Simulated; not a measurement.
Gas-phase electronic energies from the program, PBE0-D4/def2-TZVP geometries. CCSD(T)/CBS adds triple-zeta CCSD(T) − MP2 to the extrapolated MP2 energy (def2 sets, frozen cores). DFT in def2-TZVPP. For Ga outer-core shells are correlated without core-valence functions, which leaves a few kJ/mol of doubt a bond. Scalar relativity is left out up to krypton. Each species was taken in one conformer, which may not be the lowest.

Consider the substitution at a C–C bond: `C/C=C(\F)[SiH3]` + `C[O][GaH][OH]` → `C[O][GaH][O]C` + `C=C(F)[SiH3]`.

Task: Is it downhill or uphill in electronic energy at CCSD(T)/CBS, and by how much? (Estimate.)

Result: The calculation gave: Uphill: ΔE = +17.9 kcal/mol.

Task: What do these levels give: r2SCAN0-D4, CAM-B3LYP-D4, B2PLYP, revPBE, BLYP, CAM-B3LYP, LC-ωPBE, MP2/def2-SVP, CCSD/def2-SVP, MP2/def2-TZVPP, SCS-MP2/def2-QZVPP, HF/CBS(def2)? (An estimate is asked.)

Result: The calculation gave: r2SCAN0-D4 18.0, CAM-B3LYP-D4 16.4, B2PLYP 16.9, revPBE 16.7, BLYP 15.4, CAM-B3LYP 16.3, LC-ωPBE 17.8, MP2/def2-SVP 17.6, CCSD/def2-SVP 15.7, MP2/def2-TZVPP 18.8, SCS-MP2/def2-QZVPP 17.8, HF/CBS(def2) 14.9 kcal/mol.

Largest T1 diagnostic among the species: 0.015.

At CCSD(T), def2-SVP lies −2.1 kcal/mol from the extrapolated value and def2-TZVPP −0.7 kcal/mol. In def2-TZVPP, CCSD(T) changes the Hartree–Fock value by +2.3 kcal/mol (the triples alone add +0.2 kcal/mol) and MP2 changes it by +3.9 kcal/mol.

Wall times of runs on species here (9 to 12 atoms): LC-wPBE/def2-TZVPP single point (4 runs), 2.1 to 3.2 s each on 2 to 4 threads; PBE0-D4/def2-TZVP vibrational analysis (4 runs), 94 s to 3.3 min each on 2 to 4 threads, plus one NVIDIA H100 GPU for one of the runs. They ran on AMD EPYC 7R13 or Arm Neoverse V2 (where recorded). Some hosts and some GPUs were shared with other jobs. The program was a development build.
